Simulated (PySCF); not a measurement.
The aim was a calculation of F4Se, charge +1, doublet, at a GFN2-xTB geometry (a state made from the parent by changing its charge; the spin is typed, not shown lowest) with MN15/6-31G** (PySCF), allowing for spin polarisation of the paired electrons.

Here is a job for PySCF.
```python
from pyscf import gto, scf, dft

mol = gto.M(
    atom='''
Se
F  1 1.646404
F  1 1.832682 2 89.844331
F  1 1.646404 2 99.397767 3 -89.816449
F  1 1.832682 2 89.844331 3 -179.632897
''',
    basis='6-31g**',
    charge=1,
    spin=1,
    verbose=4,
)

mf = dft.RKS(mol)
mf.xc = 'mn15'
mf.kernel()
```

It wrote (shortened):

```
PySCF version 2.14.0

[INPUT] verbose = 4
[INPUT] num. atoms = 5
[INPUT] num. electrons = 69
[INPUT] charge = 1
[INPUT] spin (= nelec alpha-beta = 2S) = 1
[INPUT] symmetry False subgroup None
[INPUT] Mole.unit = angstrom
[INPUT] Symbol           X                Y                Z      unit          X                Y                Z       unit  Magmom
[INPUT]  1 Se     0.000000000000   0.000000000000   0.000000000000 AA    0.000000000000   0.000000000000   0.000000000000 Bohr   0.0
[INPUT]  2 F      1.646404000000   0.000000000000   0.000000000000 AA    3.111252650388   0.000000000000   0.000000000000 Bohr   0.0
[INPUT]  3 F      0.004979274664   0.000000000000   1.832675235809 AA    0.009409465413   0.000000000000   3.463254270952 Bohr   0.0
[INPUT]  4 F     -0.268837213304  -1.624298496832   0.005203570592 AA   -0.508028705236  -3.069479303556   0.009833323289 Bohr   0.0
[INPUT]  5 F      0.004979274664  -0.011742155874  -1.832637618768 AA    0.009409465413  -0.022189458714  -3.463183185046 Bohr   0.0

nuclear repulsion = 471.868294039671
number of shells = 36
number of NR pGTOs = 203
number of NR cGTOs = 88
basis = 6-31g**
ecp = {}

******** <class 'pyscf.dft.roks.ROKS'> ********
method = ROKS
initial guess = minao
damping factor = 0
level_shift factor = 0
DIIS = <class 'pyscf.scf.diis.CDIIS'>
diis_start_cycle = 1
diis_space = 8
diis_damp = 0
SCF conv_tol = 1e-09
SCF conv_tol_grad = None
SCF max_cycles = 50
direct_scf = True
direct_scf_tol = 1e-13
num. doubly occ = 34  num. singly occ = 1
XC library pyscf.dft.libxc version 7.1.2
    S. Lehtola, C. Steigemann, M. J. T. Oliveira, and M. A. L. Marques,  SoftwareX 7, 1–5 (2018)
XC functionals = mn15
    H. S. Yu, X. He, S. L. Li, and D. G. Truhlar,  Chem. Sci. 7, 5032–5051 (2016)
    H. S. Yu, X. He, S. L. Li, and D. G. Truhlar,  Chem. Sci. 7, 5032–5051 (2016)
radial grids:
    Treutler-Ahlrichs [JCP 102, 346 (1995); DOI:10.1063/1.469408] (M4) radial grids

becke partition: Becke, JCP 88, 2547 (1988); DOI:10.1063/1.454033
pruning grids: <function nwchem_prune>
grids dens level: 3
symmetrized grids: False
atomic radii adjust function: <function treutler_atomic_radii_adjust>
small_rho_cutoff = 0
Set gradient conv threshold to 3.16228e-05
tot grids = 77472
init E= -2800.20417643043
  HOMO = -0.36333931492398  LUMO = -0.0688372749339434  gap/eV = 8.01381
cycle= 1 E= -2799.71697214232  delta_E= 0.487  |g|=  1.3  |ddm|= 2.02
  HOMO = -0.601119622904885  LUMO = -0.466791491799838  gap/eV = 3.65525
cycle= 2 E= -2798.84499129742  delta_E= 0.872  |g|= 2.64  |ddm|= 2.39
  HOMO = -0.664299037926487  LUMO = -0.359812832042992  gap/eV = 8.28549
cycle= 3 E= -2800.07049639308  delta_E= -1.23  |g|= 0.298  |ddm|= 1.52
  HOMO = -0.618127256398504  LUMO = -0.345991936788329  gap/eV = 7.40518
cycle= 4 E= -2800.07944728785  delta_E= -0.00895  |g|= 0.206  |ddm|= 0.246
  HOMO = -0.61365264090185  LUMO = -0.33045609940207  gap/eV = 7.70617
cycle= 5 E= -2800.08689805753  delta_E= -0.00745  |g|= 0.0249  |ddm|= 0.0926
  HOMO = -0.615294550897415  LUMO = -0.331416444876837  gap/eV = 7.72472
cycle= 6 E= -2800.08702270451  delta_E= -0.000125  |g|= 0.00974  |ddm|= 0.0152
  HOMO = -0.615605908442615  LUMO = -0.331075027888814  gap/eV = 7.74248
cycle= 7 E= -2800.0870467226  delta_E= -2.4e-05  |g|= 0.00202  |ddm|= 0.00789
  HOMO = -0.615651334245603  LUMO = -0.330853819632397  gap/eV = 7.74974
cycle= 8 E= -2800.08704861654  delta_E= -1.89e-06  |g|= 0.000345  |ddm|= 0.00286
  HOMO = -0.615688667284987  LUMO = -0.330864482980579  gap/eV = 7.75046
cycle= 9 E= -2800.08704871571  delta_E= -9.92e-08  |g|= 0.000199  |ddm|= 0.000948
  HOMO = -0.615687154508291  LUMO = -0.330857126299364  gap/eV = 7.75062
cycle= 10 E= -2800.08704872146  delta_E= -5.74e-09  |g|= 0.000124  |ddm|= 0.000166
  HOMO = -0.615691501708013  LUMO = -0.330850619916356  gap/eV = 7.75092
cycle= 11 E= -2800.0870487253  delta_E= -3.85e-09  |g|= 1.45e-05  |ddm|= 0.00011
  HOMO = -0.615691883723204  LUMO = -0.330852670698697  gap/eV = 7.75087
cycle= 12 E= -2800.08704872536  delta_E= -5.46e-11  |g|= 4.87e-06  |ddm|= 1.4e-05
  HOMO = -0.61569183507215  LUMO = -0.330852034156891  gap/eV = 7.75089
Extra cycle  E= -2800.08704872538  delta_E= -1.91e-11  |g|= 7.15e-06  |ddm|= 1.11e-05
converged SCF energy = -2800.08704872538
```

### Question
Find the mistake and give the fix.

### Answer
A restricted method was typed for an open shell. The run ends without an error, but with the result of another method (restricted open-shell): -2800.08705 Eh against -2800.09043 Eh for the correct input (2.12 kcal/mol). That method is valid in itself, but it gives paired electrons the same spatial orbital and so leaves out their spin polarisation. Signs: `method = ROKS` in the log; <S^2> (not printed there) is 0.75 in place of 0.77. Mend: use the unrestricted one.
```diff
-mf = dft.RKS(mol)
+mf = dft.UKS(mol)
 mf.xc = 'mn15'
```
